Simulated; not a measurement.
Neutral moscovium inside a hard spherical wall (all orbitals vanish at R), configuration held at [Rn] 5f14 6d10 7s2 7p3 and not refilled when levels cross. Calculated with a radial shooting solver on a logarithmic mesh with Libxc functionals: scalar-relativistic Kohn-Sham, PBE, spin-unpolarised, spherical densities, finite nucleus; Fermi nuclear charge, rms radius 6.1 fm (estimated from 0.836 A^(1/3) + 0.57 fm). Eigenvalues in eV, with the zero of energy where the potential of the charges vanishes at infinity; a dash marks a level that is unbound or too diffuse for the functional's potential to be trusted. A positive occupied level is held by the wall or, in an anion where self-interaction has pushed it up, behind a barrier. The pressure on the wall is -dE/dV.

| R (bohr) | E (hartree) | kinetic (hartree) | e(6p) | e(6d) | e(7s) | e(7p) | e(7d, empty) | e(6f, empty) | pressure (GPa) |
|---|---|---|---|---|---|---|---|---|---|
| free | -50426.5347 | 68430.833 | -85.886 | -21.743 | -18.462 | -4.227 | - | - | 0 |
| 20 | -50426.5347 | 68430.833 | -85.886 | -21.743 | -18.462 | -4.227 | - | - | < 0.0001 |
| 8 | -50426.5268 | 68430.890 | -85.499 | -21.364 | -18.113 | -3.901 | 3.171 | 6.570 | 0.307 |
| 7 | -50426.5118 | 68430.977 | -85.052 | -20.928 | -17.721 | -3.487 | 4.582 | 8.332 | 1.17 |
| 5 | -50426.3243 | 68431.897 | -82.329 | -18.339 | -15.423 | -0.319 | 12.481 | 15.217 | 23.4 |
| 3.5 | -50424.9457 | 68438.413 | -73.487 | -10.254 | -7.158 | 13.478 | 38.707 | 30.791 | 475 |
| 2 | -50397.4079 | 68549.224 | -15.496 | 54.793 | 91.069 | 159.46 | 236.67 | 129.70 | 41100 |

Timing: 7 timed runs behind this took 0.18 to 0.24 s of wall time each (median 0.21 s), on one thread (processor not recorded).
